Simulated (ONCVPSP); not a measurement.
## polonium ONCV: all-electron and pseudo phase curves

* Element: polonium
* Generator: ONCVPSP 4.0.1
* Type: optimised norm-conserving Vanderbilt (ONCV)
* Functional: LDA (Perdew-Zunger)
* Relativity: scalar-relativistic
* Frozen core: [Kr] 4d10 4f14
* Valence charge: 24
* Reference configuration: 5s2 5p6 5d10 6s2 6p3.5 (charge +0.5)
* Partial waves: 5s+6s: rc 1.35 bohr, ncon 4, nbas 8, qcut 8.6 1/bohr, 2 projectors; 5p+6p: rc 1.20 bohr, ncon 4, nbas 8, qcut 14.3 1/bohr, 3 projectors, debl 1.5 Ha; 5d: rc 1.65 bohr, ncon 3, nbas 8, qcut 10.9 1/bohr, 1 projector
* Local potential: polynomial inside 1.05 bohr (lpopt 5, dvloc0 -1 Ha)
* Core correction: Teter function, fcfact 4, rcfact 1.25

The phase is arctan(r·R′/R) of the radial function R(r), unwrapped; energies in Ha, scanned from -8 to 5 Ha. A pole is an energy at which the radial function vanishes at the test radius. The pseudo phase is shifted by a multiple of π to meet the all-electron one at the reference energy, and phase errors are pseudo minus all-electron; the curves can meet again beyond the range given. Levels narrower than the energy grid can be missing from the lists of poles.

For each channel, where are the poles, and over which energies does the pseudopotential scatter like the atom?

```
channel  radius (bohr)  reference energy (Ha)  poles, all-electron  poles, pseudo  unbroken range about the reference energy with phases within 0.05 rad  phase error 1 Ha above the reference energy (rad)
      s           1.37                  -0.78                -5.96          -5.96                                                        the whole range                                             -0.001
      p           1.22                  -0.35                -1.91          -1.91                                                        the whole range                                             +0.000
      d           1.68                  -1.38                -0.67          -0.67                                                              below 1.5                                             -0.002
```

Phases in the p channel:

```tsv
E (Ha)	all-electron	pseudo
-7.96	1.052	1.052
-7.60	0.990	0.990
-7.24	0.906	0.907
-6.88	0.789	0.789
-6.52	0.616	0.616
-6.16	0.357	0.357
-5.80	-0.006	-0.006
-5.44	-0.418	-0.418
-5.08	-0.764	-0.764
-4.72	-1.007	-1.007
-4.36	-1.169	-1.169
-4.00	-1.282	-1.282
-3.64	-1.363	-1.363
-3.28	-1.425	-1.425
-2.92	-1.473	-1.473
-2.56	-1.513	-1.513
-2.20	-1.547	-1.547
-1.84	-1.576	-1.576
-1.48	-1.603	-1.603
-1.12	-1.627	-1.627
-0.76	-1.649	-1.649
-0.40	-1.671	-1.671
-0.04	-1.693	-1.693
0.32	-1.714	-1.714
0.68	-1.736	-1.736
1.04	-1.760	-1.760
1.40	-1.784	-1.784
1.76	-1.811	-1.811
2.12	-1.841	-1.841
2.48	-1.875	-1.875
2.84	-1.914	-1.914
3.20	-1.961	-1.961
3.56	-2.018	-2.018
3.92	-2.089	-2.089
4.28	-2.180	-2.180
4.64	-2.300	-2.300
5.00	-2.461	-2.461
```

Run time: the ONCVPSP run behind this took 5.3 s (wall time) on one thread (processor not recorded).
